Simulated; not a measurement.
Consider the ligand exchange at a B–C bond: `BC(F)[SiH2]F` + `[OH][Al]([OH])[F]` → `B[O][Al]([OH])[F]` + `FC[SiH2]F`.

Isolated molecules relaxed with PBE0-D4/def2-TZVP; ΔE leaves out vibrations. CCSD(T)/CBS adds triple-zeta CCSD(T) − MP2 to the extrapolated MP2 energy (def2 sets, frozen cores). Functionals use def2-TZVPP. Each species was taken in one conformer, which may not be the lowest.

CCSD(T)/CBS gives -120.1 kJ/mol.

(1) Another level gave -123.4 kJ/mol. Which?
A. BLYP/def2-TZVPP
B. PBE0-D4/def2-TZVPP
C. LC-ωPBE/def2-TZVPP
D. BHLYP-D4/def2-TZVPP

Largest T1 diagnostic among the species: 0.013.

Answers

(1) A. BLYP -123.4, PBE0-D4 -114.4, LC-ωPBE -118.6, BHLYP-D4 -130.5 kJ/mol.

From PBE to PBE0 (25 % exact exchange), in def2-TZVPP and without D4, ΔE moves by −5.7 kJ/mol. In def2-TZVPP, CCSD(T) changes the Hartree–Fock value by +23.0 kJ/mol (the triples alone add +3.0 kJ/mol) and MP2 changes it by +23.4 kJ/mol.

CCSD(T)/CBS has its own doubt, a few kJ/mol and more with outer-core shells, so smaller differences from it don't rank the levels.

Wall times of runs on species here (6 to 10 atoms): LC-wPBE/def2-TZVPP single point (3 runs), 1.3 to 3 s each; CCSD(T)/def2-TZVPP single point (4 runs), 27 s to 1.9 min each. They ran on 2 to 4 threads of Arm Neoverse V1 or Arm Neoverse V2 (where recorded). Some hosts were shared with other jobs. The program was a development build.
